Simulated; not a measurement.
Valence configurations of Pa III (all share [Rn]). Calculated with a radial shooting solver on a logarithmic mesh with Libxc functionals: Dirac Kohn-Sham, PBE, spin-unpolarised, spherical densities, point nucleus; open shells are shared between the two j in proportion to 2j + 1. Energies are relative to 5f2 6d1; eigenvalues in eV.

| valence | E (eV) | e(5f5/2) | e(5f7/2) | e(6d3/2) | e(6d5/2) | e(7p1/2) |
|---|---|---|---|---|---|---|
| 5f3 | -0.123 | -12.596 | -11.948 | - | - | - |
| 5f2 6d1 | 0.000 | -15.339 | -14.616 | -14.359 | -13.717 | - |
| 5f1.5 6d1.5 | 0.704 | -16.863 | -16.103 | -14.962 | -14.280 | - |
| 5f1 6d1 7s1 | 1.865 | -20.061 | -19.251 | -16.659 | -15.895 | - |
| 5f1 6d2 | 1.888 | -18.469 | -17.671 | -15.575 | -14.851 | - |
| 5f2 7p1 | 4.181 | -17.984 | -17.243 | - | - | -12.237 |
| 6d3 | 5.829 | - | - | -16.808 | -15.996 | - |
| 5f1 6d1 7p1 | 6.851 | -21.247 | -20.433 | -17.573 | -16.783 | -12.717 |
| 6d1 7s2 | 7.189 | - | - | -19.095 | -18.200 | - |
| 6d1 7p2 | 18.213 | - | - | -20.865 | -19.915 | -14.402 |

NIST lists [Rn] 5f2 6d1 as the ground configuration; this level of theory puts 5f3 lower, by 0.123 eV. The energies are those of spherical spin-averaged densities, not of single terms.

Time and hardware: 10 timed runs behind this took 0.23 to 0.27 s of wall time each (median 0.25 s), on one thread (processor not recorded).
